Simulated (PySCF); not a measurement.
C₄H₂BrCl, SMILES C#C/C(Cl)=C\Br. Heavy atoms are numbered as in [CH:1]#[C:2]/[C:3]([Cl:4])=[CH:5]\[Br:6]. Hydrogens are named by the atom that carries them.

Geometry optimised at PBE0-D3(BJ)/def2-SVP. The structure was generated by enumeration; whether it is a known compound was not checked.

All values below come from PBE/def2-TZVP (PySCF).

ESP charges are fitted to the potential on shells at 1.4 to 2.0 van der Waals radii. Atomic charges (e), one atom of each kind:

| atom | Mulliken | Löwdin | IAO | ESP fit | meta-Löwdin |
|---|---|---|---|---|---|
| C1 (CH) | -0.10 | ? | -0.19 | -0.46 | -0.16 |
| C2 | 0.08 | -0.11 | -0.03 | 0.14 | -0.03 |
| C3 | -0.07 | -0.50 | -0.04 | 0.09 | -0.01 |
| Cl4 | -0.08 | ? | 0.01 | -0.06 | -0.01 |
| C5 (CH) | -0.17 | -0.43 | -0.24 | -0.27 | -0.17 |
| Br6 | 0.01 | 0.39 | 0.09 | 0.02 | 0.04 |
| H on C1 | 0.17 | ? | 0.21 | 0.33 | 0.18 |
| H on C5 | 0.15 | ? | 0.19 | 0.21 | 0.16 |

Fill in the missing entries. (An estimate is asked for; the answer gives what the named calculation found.)


- C1 (CH), Löwdin: -0.05
- Cl4, Löwdin: 0.43
- H on C1, Löwdin: 0.13
- H on C5, Löwdin: 0.14

Computed Mayer and Wiberg (Löwdin basis) orders of the bonds:
| bond | Mayer | Wiberg |
|---|---|---|
| C1–C2 | 2.60 | 2.85 |
| C2–C3 | 1.20 | 1.36 |
| C3–Cl4 | 1.06 | 1.63 |
| C3–C5 | 1.78 | 1.91 |
| C5–Br6 | 1.16 | 1.71 |
